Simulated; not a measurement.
Input (B3LYP-D3(BJ)/def2-TZVP):

Input:
```yaml
crystal:
  periodic: [false, false, false]
  atoms:
    - {symbol: C, position_ang: [-1.12534199, -0.46549736, 0.73434145]}
    - {symbol: C, position_ang: [-0.34745933, 0.59537815, -0.03575955]}
    - {symbol: F, position_ang: [-0.95733668, 0.84358924, -1.24123274]}
    - {symbol: C, position_ang: [1.09283966, 0.14117164, -0.24846246]}
    - {symbol: O, position_ang: [1.86133384, -0.03409075, 0.65770758]}
    - {symbol: O, position_ang: [1.39623569, -0.05160644, -1.52383240]}
    - {symbol: H, position_ang: [-1.18326404, -1.37902923, 0.14724360]}
    - {symbol: H, position_ang: [-0.61733030, -0.66998698, 1.67191595]}
    - {symbol: H, position_ang: [-2.13307677, -0.11088037, 0.93335077]}
    - {symbol: H, position_ang: [-0.33274481, 1.54726943, 0.51242800]}
    - {symbol: H, position_ang: [2.31663714, -0.34354600, -1.62321384]}
basis:
  gaussian:
    orbitals: def2-TZVP
hamiltonian:
  xc: b3lyp
  dispersion: d3bj
relax: {f_tol: 0.002, max_steps: 150}
```

End of the output:

```
reference -10008.13912707 eV, -367.7923291596 hartree; 24, 24 occupied and 192, 192 virtual orbitals, 1218 factors
relax step  15: F+E_penalty+E_count = -10008.47133502 eV  Δ(F+E_penalty+E_count) = -7.614e-6 eV  max|allowed force component| = 3.155e-3 eV/Å  Δτ_max = 0.0100 Å  (33 SCF iters, accepted)
these checks for a lower state are left out or cut short: starts, cluster_reference, orbital_swaps, neighbouring_geometries, increment
integrals: 0.13 GiB planned
1218 factors; their error is unknown
mean field: 1.24 GiB planned
mean field -10008.13888181 eV, -367.7923201463 hartree, gradient 2.4e-5 eV, S^2 0.000000; 0 other end points of the search recorded, 0 dependent functions left out
the calculation of the forces begins
reference -10008.13912487 eV, -367.7923290785 hartree; 24, 24 occupied and 192, 192 virtual orbitals, 1218 factors
relax step  16: F+E_penalty+E_count = -10008.47133539 eV  Δ(F+E_penalty+E_count) = -3.695e-7 eV  max|allowed force component| = 1.583e-3 eV/Å  Δτ_max = 0.0006 Å  (34 SCF iters, accepted)
integrals: 0.13 GiB planned
1218 factors; their error is unknown
mean field: 1.24 GiB planned
mean field evaluation 128: about -10008.1385 eV, gradient 5.7e-1 eV
mean field -10008.13888181 eV, -367.7923201463 hartree, gradient 2.4e-5 eV, S^2 0.000000; 1 other end points of the search recorded, 0 dependent functions left out
the calculation of the forces begins
reference -10008.13912487 eV, -367.7923290785 hartree; 24, 24 occupied and 192, 192 virtual orbitals, 1218 factors
Total energy: -10008.47157845 eV, -367.8045465222 hartree
Atom 0 at    -1.118270    -0.472906     0.715148 Å, force    -0.000060    -0.000076    -0.000003 eV/Å
Atom 1 at    -0.345045     0.602771    -0.025700 Å, force     0.000290    -0.000310    -0.000114 eV/Å
Atom 2 at    -0.984369     0.894539    -1.223166 Å, force     0.000093     0.000028    -0.000113 eV/Å
Atom 3 at     1.093737     0.170009    -0.259532 Å, force    -0.000351     0.000598     0.001583 eV/Å
Atom 4 at     1.889112     0.081116     0.638948 Å, force    -0.000042    -0.000291    -0.001408 eV/Å
Atom 5 at     1.368815    -0.124557    -1.538046 Å, force     0.000089    -0.000203    -0.000449 eV/Å
Atom 6 at    -1.170764    -1.381411     0.114328 Å, force     0.000010     0.000132     0.000018 eV/Å
Atom 7 at    -0.625947    -0.697821     1.660561 Å, force     0.000005    -0.000008    -0.000041 eV/Å
Atom 8 at    -2.130202    -0.121712     0.913372 Å, force     0.000084     0.000003     0.000022 eV/Å
Atom 9 at    -0.305211     1.525125     0.558294 Å, force    -0.000068     0.000011    -0.000064 eV/Å
Atom 10 at     2.298636    -0.402380    -1.569722 Å, force    -0.000051     0.000116     0.000569 eV/Å
Dipole moment:    -0.040064    -0.128141     0.049957 e Å
```
